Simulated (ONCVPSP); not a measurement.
Pseudopotential generation for Nd (Z = 60): ONCV, PBE, fully relativistic.

Nd, optimised norm-conserving Vanderbilt (ONCV), made with ONCVPSP 4.0.1 (PBE, fully relativistic). Core [Kr] 4d10 4f3, reference 5s2 5p6 5d1 6s2. Waves: 5s+6s: rc 2.40 bohr, ncon 4, nbas 7, qcut 3.8 1/bohr, 2 projectors; 5p: rc 1.80 bohr, ncon 4, nbas 7, qcut 4.1 1/bohr, 2 projectors, debl 1.8 Ha; 5d: rc 3.25 bohr, ncon 4, nbas 8, qcut 5.1 1/bohr, 1 projector. Local part: polynomial inside 1.45 bohr (lpopt 5, dvloc0 6 Ha). Core correction: Teter function, fcfact 6, rcfact 1.6.

Open shells are filled in proportion to 2j + 1.

All-electron outer shells of the reference configuration (PBE, scalar-relativistic, ld1.x):

| shell | level (eV) | outermost node (bohr) | outermost maximum (bohr) |
| --- | --- | --- | --- |
| 5s | -43.70 | 0.72 | 1.31 |
| 5p | -24.67 | 0.77 | 1.48 |
| 4f | -6.90 | – | 0.65 |
| 6s | -3.87 | 1.74 | 3.60 |
| 5d | -2.92 | 0.87 | 2.08 |

(1) Estimate the cutoffs (Ha) at which the residual kinetic energy of the hardest occupied pseudo-wave falls to 1 and 0.1 mHa per electron.

(2) Does the potential have ghost states?

(3) Which valence shell sets the plane-wave cutoff?

(4) Tests: 5s2 5p6 5d1 6s1; 5s2 5p6 5d1 6s0; 5s2 5p6 5d0 6s0; 5s2 5p6 5d2 6s1. Which has the largest error in its energy relative to the reference configuration, and how large is it?

## Answers

(1) 36 Ha and 46 Ha.

(2) No bound ghost flagged; no localised positive-energy state flagged.

(3) 5p: 36 Ha for 1 mHa per electron, against 7 Ha for 5d.

(4) 5s2 5p6 5d0 6s0, with -124 meV (all-electron minus pseudo) on +37.18 eV.

Timing: the ONCVPSP run behind this took 5.6 s of wall time on one thread (processor not recorded). Command: `oncvpspr.x < Nd.dat > Nd.out`.
